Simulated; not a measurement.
Consider the cleavage of the Si–Si bond: `C[Si]1([SiH3])[BH][AlH]1` + `[OH][Sc]([F])[F]` → `[F][Sc]([F])[O][SiH3]` + `C[SiH]1[BH][AlH]1`.

Calculated with an electronic-structure code (gas phase, PBE0-D4/def2-TZVP geometries, no zero-point term in ΔE). CCSD(T)/CBS adds triple-zeta CCSD(T) − MP2 to the extrapolated MP2 energy (def2 sets, frozen cores). DFT in def2-TZVPP. B3LYP here is the variant with VWN-RPA as its local correlation; programs differ in this. HSE06 is defined as in plane-wave codes. For Sc outer-core shells are correlated without core-valence functions, which leaves a few kJ/mol of doubt a bond. Scalar relativity is left out up to krypton. Each species was taken in one conformer, which may not be the lowest. Close contacts that the SMILES don't draw, and that count in the energies: H···Al 1.90 Å in `C[Si]1([SiH3])[BH][AlH]1`.

Question: Is it downhill or uphill in electronic energy at CCSD(T)/CBS, and by how much? (Best estimate.)

Answer: Computed: Downhill: ΔE = -13.9 kcal/mol.

Question: What do these levels give: B3LYP-D4, HSE06-D4, B2PLYP, PBE0, r2SCANh, HSE06, BHLYP, CCSD/def2-SVP, CCSD(T)/def2-TZVPP, HF/def2-QZVPP, MP2/def2-QZVPP, CCSD/CBS(def2)? (An estimate is asked.)

Answer: Computed: B3LYP-D4 -14.4, HSE06-D4 -8.4, B2PLYP -15.7, PBE0 -9.2, r2SCANh -11.6, HSE06 -9.2, BHLYP -17.9, CCSD/def2-SVP -16.0, CCSD(T)/def2-TZVPP -13.8, HF/def2-QZVPP -23.1, MP2/def2-QZVPP -14.7, CCSD/CBS(def2) -15.3 kcal/mol.

Largest T1 diagnostic among the species: 0.017.

From BLYP to BHLYP (50 % exact exchange), in def2-TZVPP and without D4, ΔE moves by −2.4 kcal/mol. The D4 term adds +1.4 kcal/mol with B3LYP and +0.8 kcal/mol with PBE0; it sums over pairs of atoms, weighted by their polarisabilities, and B3LYP, whose exchange is more repulsive, gets the larger term. In def2-TZVPP, CCSD(T) changes the Hartree–Fock value by +8.5 kcal/mol (the triples alone add +1.4 kcal/mol) and MP2 changes it by +7.9 kcal/mol.

Wall times of runs on species here (5 to 13 atoms): HSE06-D4/def2-TZVPP single point, 2.4 s on 2 threads; PBE0-D4/def2-TZVPP single point (4 runs), 2 to 5.5 s each on 2 to 4 threads; PBE0-D4/def2-TZVP relaxation (4 runs), 22 to 48 s each on 2 to 4 threads; CCSD(T)/def2-TZVPP single point (4 runs), 45 s to 3.7 min each on 2 to 4 threads. They ran on Arm Neoverse V1 or Arm Neoverse V2 (where recorded). Some hosts were shared, so the times are rough. The program was a development build.
